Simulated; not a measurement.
Reactions of `CCCCNC(C)C`.

Computed with an electronic-structure code on PBE0-D4/def2-TZVP structures; ΔE is electronic, products minus reactants. CBS: MP2 limit from def2 TZ/QZ plus the TZ coupled-cluster correction, frozen cores. This one scheme is used for every species. DFT in def2-TZVPP. Elements past krypton have def2 core potentials. For Zr outer-core shells are correlated without core-valence functions, which leaves a few kJ/mol of doubt a bond. Each species was taken in one conformer, which may not be the lowest.

| reaction | ωB97M-V (eV) | CCSD/CBS(def2) (eV) | B2PLYP (eV) | r2SCAN-D4 (eV) | CCSD(T)/CBS(def2) (eV) |
| --- | --- | --- | --- | --- | --- |
| `CCCCNC(C)C` + `CCCS` → `CCCCCCCS` + `CC(C)N` | -0.27 | -0.32 | -0.27 | -0.26 | -0.31 |
| `CCCCNC(C)C` + CH₃OH → `CCCOC` + `CNC(C)C` | 0.26 | 0.28 | 0.20 | 0.22 | 0.29 |
| `CCCCNC(C)C` + `CCCC=O` → `CCCCC(C=O)CC` + `CC(C)N` | -0.26 | -0.31 | -0.24 | -0.24 | -0.31 |
| `CCCCNC(C)C` + `[NH2][Zr]([Cl])([Cl])[Cl]` → `CC(C)[NH][Zr]([Cl])([Cl])[Cl]` + `CCCCN` | -0.08 | -0.11 | -0.10 | -0.09 | -0.14 |
| `CCCCNC(C)C` + `OBO` → `CC(C)B(O)O` + `CCCCN` | -0.54 | -0.55 | -0.53 | -0.55 | -0.54 |
| `CCCCNC(C)C` + `O[SiH3]` → `CCCO[SiH3]` + `CNC(C)C` | 0.42 | 0.42 | 0.36 | 0.39 | 0.44 |

Largest T1 diagnostic: 0.015, for `[NH2][Zr]([Cl])([Cl])[Cl]`.

Wall times of runs on species here: PBE0-D4/def2-TZVP vibrational analysis (7 runs), 22 s to 5.7 min each. They ran on 2 to 4 threads of various AMD EPYC, Arm Neoverse and Intel Xeon processors (where recorded), plus one NVIDIA H100 GPU for one of the runs. Some shared hosts and GPUs; development build.
